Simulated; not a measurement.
Values are calculated unless marked as measured or tabulated.
Species: Rg I. Configuration: [Rn] 5f13.5 6d10 7s1.5 (fractional occupations, a model configuration).

Level of theory: Dirac Kohn-Sham, PBE, spin-unpolarised, spherical densities, finite nucleus; open shells fill j = l - 1/2 first; Fermi nuclear charge, rms radius 6.05 fm (estimated from 0.836 A^(1/3) + 0.57 fm) (a radial shooting solver on a logarithmic mesh with Libxc functionals).

Energy parts (hartree):
| part | energy |
|---|---|
| total | -46196.4173 |
| kinetic | 65257.6506 |
| electron-nucleus | -127295.6489 |
| Hartree | 16531.6433 |
| exchange-correlation | -690.0623 |

Orbitals (lengths in bohr, moments of r in powers of bohr):
orbital  occ.  eigenvalue (hartree)   <1/r>
1s1/2       2             -6861.708   181.6
2s1/2       2             -1387.643   48.51
2p1/2       2             -1352.338   49.16
2p3/2       4             -973.8653   28.44
3s1/2       2             -370.6120   17.03
3p1/2       2             -353.1321   17.09
3p3/2       4             -261.8608   11.58
3d3/2       4             -234.1933   11.48
3d5/2       6             -218.4114   10.64
4s1/2       2             -105.1280   7.246
4p1/2       2             -96.55512   7.177
4p3/2       4             -70.66292   5.303
4d3/2       4             -57.25401   5.135
4d5/2       6             -53.02921   4.837
4f5/2       6             -35.42320   4.622
4f7/2       8             -34.18549   4.511
5s1/2       2             -26.89370   3.341
5p1/2       2             -23.07709   3.242
5p3/2       4             -15.72656   2.516
5d3/2       4             -10.14586   2.312
5d5/2       6              -9.09677   2.190
6s1/2       2              -4.68699   1.478
6p1/2       2              -3.33032   1.365
5f5/2       6              -2.54982   1.811
5f7/2     7.5              -2.33311   1.764
6p3/2       4              -1.83500   1.047
6d3/2       4              -0.33614  0.7613
7s1/2     1.5              -0.32002  0.5061
6d5/2       6              -0.22949  0.6934

The highest occupied level is 6d5/2 at -6.245 eV. Summed over all electrons, <r^2> = 79.18 bohr^2, which gives a Langevin (diamagnetic) susceptibility term of -62.7 x 10^-6 cm^3/mol. The density falls to 0.001 e/bohr^3 at r = 4.35 bohr.

The calculation behind this took 0.21 s of wall time on one thread (processor not recorded).
